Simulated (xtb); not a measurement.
Relaxation of Si2Br2 (start arrangement: twisted). Method: GFN2-xTB in xtb 6.7.1.

```bash
xtb start.xyz --gfn 2 --chrg 0 --uhf 0 --ohess vtight --cycles 600 --iterations 500
```

```xyz
4

Si     0.201067    -1.219953    -0.540972
Si     0.887101     0.234267     0.989715
Br    -0.156234    -0.137056    -2.548724
Br    -0.932034     1.122833     2.099939
```

Output:

```
   -------------------------------------------------
          |                Calculation Setup                |
           -------------------------------------------------

          program call               : xtb start.xyz --gfn 2 --chrg 0 --uhf 0 --ohess vtight --cycles 600 --iterations 500
          coordinate file            : start.xyz


           -------------------------------------------------
          |                 G F N 2 - x T B                 |
           -------------------------------------------------

        Reference                      10.1021/acs.jctc.8b01176
      * Hamiltonian:
        H0-scaling (s, p, d)           1.850000    2.230000    2.230000
        zeta-weighting                 0.500000
      * Dispersion:
        s8                             2.700000
        a1                             0.520000
        a2                             5.000000
        s9                             5.000000
      * Repulsion:
        kExp                           1.500000    1.000000
        rExp                           1.000000
      * Coulomb:
        alpha                          2.000000
        third order                    shell-resolved
        anisotropic                    true
        a3                             3.000000
        a5                             4.000000
        cn-shift                       1.200000
        cn-exp                         4.000000
        max-rad                        5.000000


          ...................................................
          :                      SETUP                      :
          :.................................................:
          :  # basis functions                  40          :
          :  # atomic orbitals                  36          :
          :  # shells                           12          :
          :  # electrons                        22          :
          :  max. iterations                   500          :
          :  Hamiltonian                  GFN2-xTB          :
          :  restarted?                      false          :
          :  GBSA solvation                  false          :
          :  PC potential                    false          :
          :  electronic temp.          300.0000000     K    :
          :  accuracy                    1.0000000          :
          :  -> integral cutoff          0.2500000E+02      :
          :  -> integral neglect         0.1000000E-07      :
          :  -> SCF convergence          0.1000000E-05 Eh   :
          :  -> wf. convergence          0.1000000E-03 e    :
          :  Broyden damping             0.4000000          :
          :  net charge                          0          :
          :  unpaired electrons                  0          :
          ...................................................

 iter      E             dE          RMSdq      gap      omega  full diag
   1    -11.6263561 -0.116264E+02  0.179E+01    0.49       0.0  T
   2    -11.6404312 -0.140751E-01  0.119E+01    0.65       1.0  T
   3    -11.6423594 -0.192816E-02  0.415E+00    0.90       1.0  T
   4    -11.6429336 -0.574271E-03  0.157E+00    1.00       1.0  T
   5    -11.6413311  0.160253E-02  0.161E+00    0.97       1.0  T
   6    -11.6422412 -0.910118E-03  0.123E+00    0.98       1.0  T
   7    -11.6434266 -0.118537E-02  0.155E-01    0.98       1.0  T
   8    -11.6434334 -0.680091E-05  0.456E-02    0.98       1.1  T
   9    -11.6434335 -0.904242E-07  0.109E-02    0.98       4.6  T
  10    -11.6434335  0.971534E-08  0.882E-03    0.98       5.7  T
  11    -11.6434335 -0.515695E-07  0.559E-03    0.98       8.9  T
  12    -11.6434335 -0.198681E-07  0.324E-03    0.98      15.4  T
  13    -11.6434335 -0.318803E-08  0.853E-04    0.98      58.6  T
  14    -11.6434335 -0.214525E-09  0.400E-04    0.98     125.1  T

   *** convergence criteria satisfied after 14 iterations ***

         #    Occupation            Energy/Eh            Energy/eV
      -------------------------------------------------------------
         1        2.0000           -0.8397772             -22.8515
       ...           ...                  ...                  ...
         5        2.0000           -0.4262182             -11.5980
         6        2.0000           -0.4143053             -11.2738
         7        2.0000           -0.4137384             -11.2584
         8        2.0000           -0.4108251             -11.1791
         9        2.0000           -0.4103187             -11.1653
        10        2.0000           -0.3928795             -10.6908
        11        2.0000           -0.3297399              -8.9727 (HOMO)
        12                         -0.2938267              -7.9954 (LUMO)
        13                         -0.2931412              -7.9768
        14                         -0.2074956              -5.6462
        15                         -0.2063157              -5.6141
        16                         -0.1949531              -5.3049
[...]
        10        2.0000           -0.3949978             -10.7484
        11        2.0000           -0.3436051              -9.3500 (HOMO)
        12                         -0.2930997              -7.9756 (LUMO)
        13                         -0.2830443              -7.7020
        14                         -0.2452982              -6.6749
        15                         -0.2225079              -6.0547
        16                         -0.1963303              -5.3424
        17                         -0.1156441              -3.1468
        18                         -0.1100565              -2.9948
        19                         -0.0801423              -2.1808
        20                         -0.0538220              -1.4646
        21                         -0.0413667              -1.1256
        22                         -0.0111254              -0.3027
       ...                                ...                  ...
        36                          0.7796061              21.2142
      -------------------------------------------------------------
                  HL-Gap            0.0505054 Eh            1.3743 eV
             Fermi-level           -0.3183524 Eh           -8.6628 eV
Molecule has the following symmetry elements: (C2)
It seems to be the C2 point group

     #   Z          covCN         q      C6AA      α(0)
     1  14 Si       1.847     0.401   184.097    28.834
     2  14 Si       1.847     0.401   184.097    28.834
     3  35 Br       0.903    -0.401   196.327    22.591
     4  35 Br       0.903    -0.401   196.327    22.591

 Mol. C6AA /au·bohr⁶  :       2988.766326
 Mol. C8AA /au·bohr⁸  :     200986.020712
 Mol. α(0) /au        :        102.851576


Wiberg/Mayer (AO) data.
largest (>0.10) Wiberg bond orders for each atom

 ---------------------------------------------------------------------------
     #   Z sym  total        # sym  WBO       # sym  WBO       # sym  WBO
 ---------------------------------------------------------------------------
     1  14 Si   2.479 --     2 Si   1.400     3 Br   1.017
     2  14 Si   2.479 --     1 Si   1.400     4 Br   1.017
     3  35 Br   1.089 --     1 Si   1.017
     4  35 Br   1.089 --     2 Si   1.017
 ---------------------------------------------------------------------------

Topologies differ in total number of bonds
Writing topology from bond orders to xtbtopo.mol

molecular dipole:
                 x           y           z       tot (Debye)
 q only:        1.573      -1.425       0.649
   full:        1.425      -1.291       0.588       5.110
molecular quadrupole (traceless):
                xx          xy          yy          xz          yz          zz
 q only:        5.113       2.907       7.141       5.432      -1.731     -12.254
  q+dip:        5.323       2.949       7.907       6.378      -1.387     -13.230
   full:        4.774      -1.892       5.191       5.065      -2.849      -9.965

           -------------------------------------------------
          |                Geometry Summary                 |
           -------------------------------------------------

      molecular mass/u    :      215.9780530
   center of mass at/Å    :       -0.2492408       0.2257699      -0.1027832
  moments of inertia/u·Å² :        0.1456626E+03   0.8145156E+03   0.8473861E+03
rotational constants/cm⁻¹ :        0.1157307E+00   0.2069651E-01   0.1989369E-01

           -------------------------------------------------
          |               Frequency Printout                |
           -------------------------------------------------
 projected vibrational frequencies (cm⁻¹)
eigval :       -0.00    -0.00    -0.00    -0.00     0.00     0.00
eigval :       32.51   103.85   108.19   249.86   260.51   485.46
 reduced masses (amu)
   1: 70.71   2: 75.50   3: 60.46   4: 74.95   5: 61.14   6: 43.19   7: 71.44   8: 36.78
   9: 38.74  10: 44.09  11: 42.81  12: 28.12
 IR intensities (km·mol⁻¹)
   1:  0.26   2:  0.48   3:  1.56   4:  0.81   5:  3.07   6:  2.65   7:  2.39   8:  7.97
   9:  1.47  10: 13.63  11: 19.67  12:  0.02
 Raman intensities (Ä⁴*amu⁻¹)
   1:  0.00   2:  0.00   3:  0.00   4:  0.00   5:  0.00   6:  0.00   7:  0.00   8:  0.00
   9:  0.00  10:  0.00  11:  0.00  12:  0.00
 output can be read by thermo (or use thermo option).
 writing <g98.out> molden fake output.
 recommended (thermochemical) frequency scaling factor: 1.0
           -------------------------------------------------
          |             Thermodynamic Functions             |
           -------------------------------------------------

c2  symmetry found (for desy threshold:  0.10E+00) used in thermo

          ...................................................
          :                      SETUP                      :
          :.................................................:
          :  # frequencies                           6      :
          :  # imaginary freq.                       0      :
          :  linear?                             false      :
          :  only rotor calc.                    false      :
          :  symmetry                               c2      :
          :  rotational number                       2      :
          :  scaling factor                  1.0000000      :
          :  rotor cutoff                   50.0000000 cm⁻¹ :
          :  imag. cutoff                  -20.0000000 cm⁻¹ :
          :.................................................:

    mode    ω/cm⁻¹     T·S(HO)/kcal·mol⁻¹    T·S(FR)/kcal·mol⁻¹   T·S(vib)
   ------------------------------------------------------------------------
       1     32.51    -1.69053 ( 15.16%)    -1.18382 ( 84.84%)    -1.26065
       2    103.85    -1.00794 ( 94.90%)    -0.83993 (  5.10%)    -0.99938
       3    108.19    -0.98421 ( 95.64%)    -0.82780 (  4.36%)    -0.97739
       4    249.86    -0.51626 ( 99.84%)    -0.57989 (  0.16%)    -0.51636
       5    260.51    -0.49444 ( 99.86%)    -0.56754 (  0.14%)    -0.49453
   ------------------------------------------------------------------------

   temp. (K)  partition function   enthalpy   heat capacity  entropy
                                   cal/mol     cal/K/mol   cal/K/mol   J/K/mol
 298.15  VIB   94.8                 2203.889      9.731     14.945
         ROT  0.383E+06              888.752      2.981     28.529
         INT  0.363E+08             3092.641     12.712     43.473
         TR   0.307E+28             1481.254      4.968     41.994
         TOT                        4573.8953    17.6797    85.4677   357.5967

       T/K    H(0)-H(T)+PV         H(T)/Eh          T*S/Eh         G(T)/Eh
   ------------------------------------------------------------------------
    298.15    0.728897E-02    0.101148E-01    0.406084E-01   -0.304937E-01
   ------------------------------------------------------------------------

         :::::::::::::::::::::::::::::::::::::::::::::::::::::
         ::                  THERMODYNAMIC                  ::
         :::::::::::::::::::::::::::::::::::::::::::::::::::::
         :: total free energy         -11.663282640125 Eh   ::
         ::.................................................::
         :: total energy              -11.632788978347 Eh   ::
         :: zero point energy           0.002825812100 Eh   ::
         :: G(RRHO) w/o ZPVE           -0.033319473878 Eh   ::
         :: G(RRHO) contrib.           -0.030493661778 Eh   ::
         :::::::::::::::::::::::::::::::::::::::::::::::::::::

optimized geometry written to: xtbopt.xyz


           -------------------------------------------------
          | TOTAL ENERGY              -11.632788978347 Eh   |
          | TOTAL ENTHALPY            -11.622674200168 Eh   |
          | TOTAL FREE ENERGY         -11.663282640125 Eh   |
          | GRADIENT NORM               0.000945766488 Eh/α |
          | HOMO-LUMO GAP               1.374322186947 eV   |
           -------------------------------------------------
```

xtb reports convergence, but the final gradient norm is 0.00095 Eh/bohr, larger than the vtight setting aims for. The structure has no imaginary frequencies and lies close to a local minimum, but is less tightly converged than requested.
